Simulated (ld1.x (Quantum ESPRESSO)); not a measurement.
## americium, TM semilocal: configuration errors across variants

```
Element                 : Am (Z = 95)
Generator               : ld1.x (Quantum ESPRESSO) 7.5
Type                    : norm-conserving Troullier–Martins (semilocal form)
Functional              : PBE
Relativity              : scalar-relativistic
Frozen core             : [Xe] 4f14 5d10
Valence charge          : 17
Reference configuration : 5f7 6s2 6p6 6d0 7s0 7p0 (charge +2)
Partial waves           : 6s (bound): rc 2.20 bohr; 6d (bound, empty): rc 3.60 bohr; 5f (bound): rc 1.75 bohr; 6p (bound): rc 2.85 bohr
Local potential         : the p channel
Core correction         : none
```

All-electron excitation energies from the reference (eV): (1) 5f7 6s2 6p6 6d0 7s2 7p0 -18.267; (2) 5f7 6s2 6p6 6d0 7s1 7p0 -11.876; (3) 5f6 6s2 6p6 6d0 7s0 7p0 22.692; (4) 5f5 6s2 6p6 6d0 7s0 7p0 59.723; (5) 5f8 6s2 6p6 6d0 7s0 7p0 -10.260.

A semilocal file is local in each channel, so a ghost entry of none says nothing of the separable form that plane-wave codes build from it.

Tests that are not counted but printed errors over 1 eV. “base”: 5f7 6s2 6p6 6d0.5 7s1.5 7p0 (pseudo-atom not self-consistent, printed error -1373 eV); 5f7 6s2 6p6 6d1 7s1 7p0 (pseudo-atom not self-consistent, printed error -10.6 eV). “wave 6s (bound): rc 2.20 bohr becomes 6s (bound): rc 1.48 bohr”: 5f7 6s2 6p6 6d0 7s2 7p0 (pseudo-atom not self-consistent, printed error -1604 eV); 5f7 6s2 6p6 6d0.5 7s1.5 7p0 (pseudo-atom not self-consistent, printed error -1499 eV); 1 more. “wave 6s (bound): rc 2.20 bohr becomes 6s (bound): rc 1.94 bohr”: 5f7 6s2 6p6 6d0 7s2 7p0 (solver errors, printed error -15.2 eV); 5f7 6s2 6p6 6d1 7s1 7p0 (pseudo-atom not self-consistent, printed error -1354 eV). “wave 6s (bound): rc 2.20 bohr becomes 6s (bound): rc 2.60 bohr”: 5f7 6s2 6p6 6d0.5 7s1.5 7p0 (pseudo-atom not self-consistent, printed error -1585 eV); 5f7 6s2 6p6 6d0 7s2 7p0 (pseudo-atom not self-consistent, printed error -1413 eV); 1 more. “wave 6s (bound): rc 2.20 bohr becomes 6s (bound): rc 2.92 bohr”: 5f7 6s2 6p6 6d0 7s2 7p0 (solver errors, printed error -18.3 eV).

A true bound ghost makes a file unfit for plane-wave use even where its test errors are small: the radial tests pick states by their node count and pass the ghost by. Where a test does run into it, the solver fails or the error is huge.

Errors AE − PS in meV (a dash: test not solved or not reliable):

| change | (1) | (2) | (3) | (4) | (5) | bound ghosts |
| --- | --- | --- | --- | --- | --- | --- |
| base | +2595 | +1711 | +145 | +635 | +7.3 | p (extra level of the local part) |
| wave 6s (bound): rc 2.20 bohr becomes 6s (bound): rc 1.48 bohr | – | +88 | +127 | +535 | +1.1 | p (extra level of the local part) |
| wave 6s (bound): rc 2.20 bohr becomes 6s (bound): rc 1.94 bohr | – | +696 | +136 | +586 | +4.2 | p (extra level of the local part) |
| wave 6s (bound): rc 2.20 bohr becomes 6s (bound): rc 2.60 bohr | – | +3662 | +156 | +689 | +11 | p (extra level of the local part) |
| wave 6s (bound): rc 2.20 bohr becomes 6s (bound): rc 2.92 bohr | – | -5019 | +161 | +714 | +14 | s, p (extra level of the local part) |
| wave 6s (bound): rc 2.20 bohr becomes 6s (bound): rc 3.22 bohr | – | -4962 | +163 | +720 | +15 | s, p (extra level of the local part) |

(1) Give the same row for: wave 6s (bound): rc 2.20 bohr becomes 6s (bound): rc 2.16 bohr.

Results:

(1) +2194, +1453, +143, +624, +6.7; bound ghosts: p (extra level of the local part). Not counted: 5f7 6s2 6p6 6d0.5 7s1.5 7p0 (pseudo-atom not self-consistent, printed error -1376 eV); 5f7 6s2 6p6 6d1 7s1 7p0 (pseudo-atom not self-consistent, printed error -1345 eV).

Timing: 7 timed runs behind this took 2.2 to 6.2 s of wall time each (median 4.2 s), on one thread (processor not recorded).
